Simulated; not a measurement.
Reactions of `[SiH3]N[SiH2][SeH]`.

Program: an electronic-structure code. Geometries: PBE0-D4/def2-TZVP. ΔE: electronic, gas phase. CCSD(T)/CBS is the MP2 limit (def2-TZVPP, def2-QZVPP) plus CCSD(T) − MP2 in def2-TZVPP, frozen cores. This one scheme is used for every species, atoms too. No spin–orbit coupling; open shells (•) take unrestricted orbitals. Spin–orbit coupling would lower the free atoms: a little for Si; clearly for Se. For Sc, Se outer-core shells are correlated without core-valence functions, so the limit isn't a true one: a few kJ/mol of doubt a bond, and 10 to 20 or more in all where bonds break to atoms. Scalar relativity is left out up to krypton. One conformer a species, not always the lowest.

Task: Order these by ΔE at CCSD(T)/CBS, lowest first. (Estimate.)
A. `[SiH3]N[SiH2][SeH]` → `N[SiH2][SeH]` + `[SiH2]`
B. `[SiH3]N[SiH2][SeH]` → 7 H• + N• + Se• + 2 Si•
C. `[SiH3]N[SiH2][SeH]` + `N=[C](O)[AlH][F]` → `N=C(O)[SiH2][SeH]` + `[F][AlH][NH][SiH3]`
D. `[SiH3]N[SiH2][SeH]` + `C#CSC` → `CSC#C[SeH]` + `[SiH3]N[SiH3]`
E. `[SiH3]N[SiH2][SeH]` + `[NH2][Sc]([OH])[O][SiH3]` → `[NH2][Sc]([O][SiH3])[O][SiH3]` + `N[SiH2][SeH]`
F. `[SiH3]N[SiH2][SeH]` + `N=CS` → `[SiH3]/N=C\S` + `N[SiH2][SeH]`
G. `[SiH3]N[SiH2][SeH]` + `[SiH3]C[SiH2]Cl` → `[SiH3]N[SiH2][SiH2]Cl` + `[SiH3]C[SeH]`
H. `[SiH3]N[SiH2][SeH]` + SiH₄ → `[SiH3][SiH2][SeH]` + `N[SiH3]`

Result: E (-0.60 eV), C (-0.35 eV), F (+0.18 eV), H (+0.67 eV), D (+1.13 eV), G (+1.43 eV), A (+3.01 eV), B (+35.24 eV).

Largest T1 diagnostic: 0.015, for `[NH2][Sc]([OH])[O][SiH3]`.

Wall times of runs on species here (3 to 14 atoms): PBE0-D4/def2-TZVPP single point (19 runs), 0.25 to 10 s each on 2 to 4 threads, plus one NVIDIA H100 GPU for 2 of the runs; PBE0-D4/def2-TZVP vibrational analysis (16 runs), 0.9 s to 4 min each on 2 to 4 threads, plus one NVIDIA H100 GPU for 2 of the runs. They ran on various AMD EPYC, Arm Neoverse and Intel Xeon processors (where recorded). Some hosts and some GPUs were shared, and the program was a development build.
